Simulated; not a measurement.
Ds, 110 electrons, occupied as [Rn] 5f14 6d9 7s1 (a chosen configuration; the ground configuration is not known).

All-electron calculation, scalar-relativistic Kohn-Sham, SCAN, spin-unpolarised, spherical densities, finite nucleus; meta-GGA in the generalised Kohn-Sham scheme; Fermi nuclear charge, rms radius 6.05 fm (estimated from 0.836 A^(1/3) + 0.57 fm). Program: a radial shooting solver on a logarithmic mesh with Libxc functionals.

Energy parts (hartree):
part                        energy
total                  -44681.0015
kinetic                 58220.4893
electron-nucleus      -118266.5239
Hartree                 16025.3131
exchange-correlation     -660.2800

Orbitals (lengths in bohr, moments of r in powers of bohr; r(90%) holds 90 % of the orbital's charge):
orbital	occ.	eigenvalue (hartree)	<r^4>	r(90%)
1s	2	-6728.588	6.992e-08	0.0193
2s	2	-1358.979	8.608e-06	0.0674
2p	6	-1034.211	0.00001010	0.0700
3s	2	-362.8305	0.0003054	0.164
3p	6	-275.7499	0.0004420	0.180
3d	10	-220.6163	0.0003559	0.171
4s	2	-102.6781	0.005725	0.339
4p	6	-74.43906	0.009102	0.381
4d	10	-53.35509	0.01112	0.402
4f	14	-33.52617	0.01029	0.396
5s	2	-25.94767	0.08489	0.661
5p	6	-16.65580	0.1516	0.765
5d	10	-9.03651	0.2643	0.882
6s	2	-4.30591	1.608	1.38
5f	14	-2.05966	0.7496	1.14
6p	6	-1.93349	4.338	1.77
7s	1	-0.31015	95.60	3.85
6d	9	-0.21717	38.47	3.01

The highest occupied level is 6d at -5.909 eV. Summed over all electrons, <r^2> = 79.09 bohr^2, which gives a Langevin (diamagnetic) susceptibility term of -62.6 x 10^-6 cm^3/mol.

Time and hardware: the calculation behind this took 0.23 s (wall time) on one thread (processor not recorded).
